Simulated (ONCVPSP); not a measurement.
Pseudopotential generation for californium (Cf): ONCV, PBE, scalar-relativistic.

* Element: Cf (Z = 98)
* Generator: ONCVPSP 4.0.1
* Type: optimised norm-conserving Vanderbilt (ONCV)
* Functional: PBE
* Relativity: scalar-relativistic
* Frozen core: [Xe] 4f14 5d10
* Valence charge: 20
* Reference configuration: 5f10 6s2 6p6 6d1 7s1
* Partial waves: 6s+7s: rc 2.50 bohr, ncon 3, nbas 8, qcut 5.8 1/bohr, 2 projectors; 6p: rc 2.60 bohr, ncon 3, nbas 8, qcut 5.5 1/bohr, 2 projectors, debl 1.1 Ha; 6d: rc 3.80 bohr, ncon 4, nbas 9, qcut 3.9 1/bohr, 2 projectors, debl 3.5 Ha; 5f: rc 1.00 bohr, ncon 5, nbas 8, qcut 10.5 1/bohr, 2 projectors, debl 2.9 Ha
* Local potential: polynomial inside 0.95 bohr (lpopt 5, dvloc0 0 Ha)
* Core correction: none

All-electron outer shells of the reference configuration (PBE, scalar-relativistic, ld1.x):

| shell | level (eV) | outermost node (bohr) | outermost maximum (bohr) |
| --- | --- | --- | --- |
| 5d | -126.34 | 0.39 | 0.71 |
| 6s | -56.14 | 0.69 | 1.18 |
| 6p | -24.03 | 0.79 | 1.44 |
| 7s | -4.03 | 1.56 | 3.29 |
| 5f | -3.95 | 0.38 | 0.87 |
| 6d | -0.82 | 0.95 | 2.47 |

Q: Estimate the cutoffs (Ha) at which the residual kinetic energy of the hardest occupied pseudo-wave falls to 1 and 0.1 mHa per electron.

A: 219 Ha and 256 Ha.

Q: What does a ghost test show?

A: Ghosts flagged at negative energy: s at -359.0 eV, p at -159.6 eV, d at -571.7 eV; GHOST(+) flags only above 600 eV. A true bound ghost makes a file unfit for plane-wave use.

Q: Which valence shell sets the plane-wave cutoff?

A: 5f: 219 Ha for 1 mHa per electron, against 9 Ha for 6s.

Its largest configuration-test error is +2.7 meV (5f10 6s2 6p6 6d0 7s2). 2 of 4 tests not solved or not reliable.

The ONCVPSP run behind this took 6.4 s of wall time on one thread (processor not recorded).
